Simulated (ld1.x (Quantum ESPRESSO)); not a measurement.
LDA (PZ) RRKJ dataset for beryllium, scalar-relativistic all-electron reference.

Be (Z = 4), norm-conserving RRKJ (Kleinman–Bylander form), made with ld1.x (Quantum ESPRESSO) 7.5 (LDA (PZ), scalar-relativistic). Core none, reference 1s2 2s1 2p1. Waves: 1s (bound): rc 0.30 bohr; 2p (bound): rc 4.20 bohr. Local part: all-electron potential smoothed inside 1.40 bohr (lloc = -2). Core correction: none. rho0 = 0.02.

Occupied shells without a wave of their own: 2s. They enter only through the test configuration that unscreens the potential.

All-electron outer shells of the reference configuration (LDA (PZ), scalar-relativistic, ld1.x):

```json
{"shell": "1s", "level (eV)": "-106.24", "outermost node (bohr)": "–", "outermost maximum (bohr)": "0.27"}
{"shell": "2s", "level (eV)": "-6.14", "outermost node (bohr)": "0.60", "outermost maximum (bohr)": "2.02"}
{"shell": "2p", "level (eV)": "-2.60", "outermost node (bohr)": "–", "outermost maximum (bohr)": "2.23"}
```

(1) Tests: 1s2 2s2 2p0; 1s2 2s1 2p0; 1s2 2s0 2p0; 1s2 2s0 2p1; 1s1 2s2 2p0; 1s2 2s0 2p2; 1s2 2s1.5 2p0. Which has the largest error in its energy relative to the reference configuration, and how large is it?

A Bessel basis up to 400 Ry misses an occupied level by 3.51 Ry, so cutoffs and ghosts were not judged. The potential misses its own reference levels by up to 0.6 eV.

## Answers

(1) 1s2 2s0 2p0, with +1421 meV (all-electron minus pseudo) on +23.78 eV.

Timing: the run behind this took 0.8 s of wall time on one thread (processor not recorded).
